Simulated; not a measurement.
Reactions of CH$_{5}$NSSi (`[SiH3]N=CS`).

Isolated molecules relaxed with PBE0-D4/def2-TZVP; ΔE leaves out vibrations. CBS: MP2 limit from def2 TZ/QZ plus the TZ coupled-cluster correction, frozen cores. This one scheme is used for every species. Double bonds are as drawn, so ΔE can hold a change between cis and trans. DFT in def2-TZVPP. B3LYP here is the variant with VWN-RPA as its local correlation; programs differ in this. For Br, Ga, Se outer-core shells are correlated without core-valence functions, which leaves a few kJ/mol of doubt a bond. Scalar relativity is left out up to krypton. One conformer a species, not always the lowest.

```tsv
reaction	ωB97M-V (kJ/mol)	B3LYP-D4 (kJ/mol)	CCSD(T)/CBS(def2) (kJ/mol)
`[SiH3]/N=C\S` + H₂O → `O/C=N/[SiH3]` + H₂S	-35	-26	-23
`[SiH3]/N=C\S` + `C[Se][BH][AlH2]` → `C[Se]B[SiH3]` + `[AlH2]/[N]=C\S`	-66	-68	-65
`[SiH3]/N=C\S` → `NC1[SiH2]S1`	-11	6	-11
`[SiH3]/N=C\S` + `[OH][Ga]([OH])[Br]` → `[OH][Ga]([Br])[O][SiH3]` + `N=CS`	-62	-57	-62
`[SiH3]/N=C\S` + `NC(=O)S` → `O=C(S)N[SiH3]` + `N=CS`	-16	-9	-18
```

Largest T1 diagnostic: 0.015, for `NC(=O)S`.

Wall-clock times of runs on species here: PBE0-D4/def2-TZVP vibrational analysis (10 runs), 0.8 s to 3.3 min each. They ran on 2 to 4 threads of various AMD EPYC, Arm Neoverse and Intel Xeon processors (where recorded), plus one NVIDIA H100 GPU for one of the runs. Some shared hosts and GPUs; development build.
